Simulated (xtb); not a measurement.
NO, charge -1, triplet, geometry from GFN2-xTB (a state made from the parent by changing its charge; the spin is typed, not shown lowest). Base run: GFN2-xTB in xtb 6.7.1.

Geometry (Å):
```xyz
2

N      0.0000     0.0000    -0.6905
O      0.0000     0.0000     0.6042
```
Charge -1, spin multiplicity 3.
All else is at xtb's defaults.
Base energy -7.00468 Eh.

Each row names what was changed in the base input (with any setting that the change needs).

| change | ΔE vs base (mEh) | G_solv (kcal/mol) | SCF cycles |
|---|---|---|---|
| base | 0.000 | - | 9 |
| etemp = 3000 | -0.017 | - | 9 |
| gbsa = thf | -107.1 | -67.18 | 9 |
| acc = 1000 | 0.001 | - | 6 |
| alpb = cs2 | -88.636 | -55.71 | 9 |
| file = coord | 0.000 | - | 9 |
| etemp = 1000 | 0.000 | - | 9 |
| acc = 0.1 | 0.000 | - | 10 |

ALPB and GBSA are two models with their own fitted parameters for each solvent, which aren't always the measured dielectric constant.
